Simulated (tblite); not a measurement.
Level: GFN2-xTB in tblite, geometry and Hessian alike; calculated harmonic values, unscaled, isolated species. The method is semi-empirical: single wavenumbers can be off by several per cent or more. Modes of hydrogen on silicon can be 10 to 20 % off. One conformer each. Open shells enter through the occupations alone, without spin polarisation, and single modes of such species can be off by tens of per cent. Thermal functions are those of the rigid rotor and harmonic oscillator, without mixing of conformers.

Problem. Order these by their ideal-gas entropy at 200 K and 1 bar, highest first (J/(mol K)).
A. `[H]/N=C\C#CC(F)=C(F)F`
B. `C=C1C[C@@H]1F`
C. `C1=C(F)[C@@H]1C`
D. `F[C@H]1[C@H]2C[C@@H]12`
E. `[O]c1ccccc1O[SiH3]` [radical]

Solution. A (357.6), E (331.2), C (275.3), B (268.7), D (259.2).

```json
{"SMILES": "[H]/N=C\\C#CC(F)=C(F)F", "atoms": "11", "mass (u)": "133.01", "symmetry number": "1", "modes under 300 cm⁻¹": "7", "ZPE (kJ/mol)": "151.9", "S translation (J/(mol K))": "161.5", "S rotation": "119.2", "S vibration": "76.8", "S spin": "0.0", "S": "357.6", "Cp": "109.9"}
{"SMILES": "[O]c1ccccc1O[SiH3]", "atoms": "16", "mass (u)": "139.02", "symmetry number": "1", "modes under 300 cm⁻¹": "4", "ZPE (kJ/mol)": "285.2", "S translation (J/(mol K))": "162.1", "S rotation": "116.4", "S vibration": "47.0", "S spin": "5.8", "S": "331.2", "Cp": "104.2"}
{"SMILES": "C[C@@H]1C=C1F", "atoms": "10", "mass (u)": "72.04", "symmetry number": "1", "modes under 300 cm⁻¹": "2", "ZPE (kJ/mol)": "199.3", "S translation (J/(mol K))": "153.9", "S rotation": "101.2", "S vibration": "20.2", "S spin": "0.0", "S": "275.3", "Cp": "65.3"}
{"SMILES": "C=C1C[C@@H]1F", "atoms": "10", "mass (u)": "72.04", "symmetry number": "1", "modes under 300 cm⁻¹": "1", "ZPE (kJ/mol)": "199.2", "S translation (J/(mol K))": "153.9", "S rotation": "100.8", "S vibration": "14.1", "S spin": "0.0", "S": "268.7", "Cp": "59.8"}
{"SMILES": "F[C@H]1[C@H]2C[C@@H]12", "atoms": "10", "mass (u)": "72.04", "symmetry number": "1", "modes under 300 cm⁻¹": "1", "ZPE (kJ/mol)": "203.1", "S translation (J/(mol K))": "153.9", "S rotation": "98.2", "S vibration": "7.1", "S spin": "0.0", "S": "259.2", "Cp": "51.1"}
```

Entropies and Cp are for 200 K and 1 bar.

Cost: 3 of the runs behind this (GFN2-xTB harmonic vibrations; inputs of 10 to 11 atoms) needed 0.22 to 0.28 s of wall time each, on one thread of Arm Neoverse N1 or Arm Neoverse V1. The hosts were shared with other jobs.
